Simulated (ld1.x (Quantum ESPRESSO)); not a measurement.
Reading a pseudo-wave (Po)

Columns: radius, all-electron u(r) and pseudo u(r) of the 6s shell (level -25.31 eV) of polonium in the configuration [Xe] 4f14 5d10 6s2 6p3; LDA (PZ), scalar-relativistic, TM semilocal scheme, ld1.x (Quantum ESPRESSO) 7.5.

| r (bohr) | all-electron | pseudo |
| --- | --- | --- |
| 0.120 | 0.2016 | -0.1222 |
| 0.240 | -0.2148 | -0.2170 |
| 0.360 | -0.1809 | -0.2664 |
| 0.480 | 0.1895 | -0.2712 |
| 0.600 | 0.4125 | -0.2514 |
| 0.720 | 0.3990 | -0.2318 |
| 0.840 | 0.2270 | -0.2318 |
| 0.960 | -0.0100 | -0.2652 |
| 1.080 | -0.2476 | -0.3440 |
| 1.200 | -0.4522 | -0.4696 |
| 1.320 | -0.6106 | -0.6110 |
| 1.440 | -0.7219 | -0.7219 |
| 1.560 | -0.7912 | -0.7912 |
| 1.680 | -0.8253 | -0.8253 |
| 1.800 | -0.8316 | -0.8316 |
| 1.920 | -0.8170 | -0.8170 |
| 2.040 | -0.7874 | -0.7874 |
| 2.160 | -0.7474 | -0.7474 |
| 2.280 | -0.7009 | -0.7009 |
| 2.400 | -0.6508 | -0.6508 |
| 2.520 | -0.5993 | -0.5993 |
| 2.640 | -0.5480 | -0.5480 |
| 2.760 | -0.4981 | -0.4981 |
| 2.880 | -0.4505 | -0.4505 |
| 3.000 | -0.4056 | -0.4056 |
| 3.120 | -0.3638 | -0.3638 |

Question: How many radial nodes do the two functions have?

Answer: The all-electron 6s function has n − l − 1 = 5 (the table is too coarse to show those close to the nucleus); the pseudo-wave has 0, since the states of the same l below it are removed with the core.

Question: At about which radius was the pseudo-wave matched?

Answer: 1.40 bohr, where the columns begin to agree (steps of 0.12 bohr).

Question: Is the pseudo-wave norm-conserving?

Answer: Yes: the TM semilocal scheme keeps the norm inside the radius equal to the all-electron one, which fixes the energy derivative of the logarithmic derivative at the level.

The calculation behind this took 1.9 s of wall time on one thread (processor not recorded).
